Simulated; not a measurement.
Consider the ligand exchange at the In–C bond: `BB[CH2][InH2]` + ethanol → `CC[O][InH2]` + `BBC`.

Isolated molecules relaxed with PBE0-D4/def2-TZVP; ΔE leaves out vibrations. CCSD(T)/CBS adds triple-zeta CCSD(T) − MP2 to the extrapolated MP2 energy (def2 sets, frozen cores). DFT in def2-TZVPP. Elements past krypton have def2 core potentials. For In outer-core shells are correlated without core-valence functions, which leaves a few kJ/mol of doubt a bond. Each species was taken in one conformer, which may not be the lowest.

```tsv
level	ΔE (kJ/mol)	difference from CCSD(T)/CBS
B97M-V	-21.2	-15.0
ωB97X-V	-20.4	-14.2
B2PLYP	-20.2	-14.0
PBE	-8.5	-2.3
revPBE	-13.9	-7.7
r2SCANh	-10.7	-4.5
BHLYP	-27.4	-21.2
CCSD/def2-SVP	-23.3	-17.1
MP2/def2-QZVPP	-1.5	4.7
SCS-MP2/def2-QZVPP	-11.6	-5.4
CCSD(T)/CBS	-6.2	0
```

Largest T1 diagnostic among the species: 0.016.

At CCSD(T), def2-SVP lies −12.9 kJ/mol from the extrapolated value and def2-TZVPP +1.0 kJ/mol. In def2-TZVPP, CCSD(T) changes the Hartree–Fock value by +38.2 kJ/mol (the triples alone add +5.1 kJ/mol) and MP2 changes it by +42.9 kJ/mol.

CCSD(T)/CBS has its own doubt, a few kJ/mol and more with outer-core shells, so smaller differences from it don't rank the levels.

Wall-clock times of runs on species here (9 to 11 atoms): PBE0-D4/def2-TZVPP single point (4 runs), 1.8 to 4.4 s each; PBE0-D4/def2-TZVP vibrational analysis (4 runs), 63 s to 5.3 min each. They ran on 2 to 4 threads of Arm Neoverse V1 or Arm Neoverse V2 (where recorded). Some hosts were shared, so the times are rough. The program was a development build.
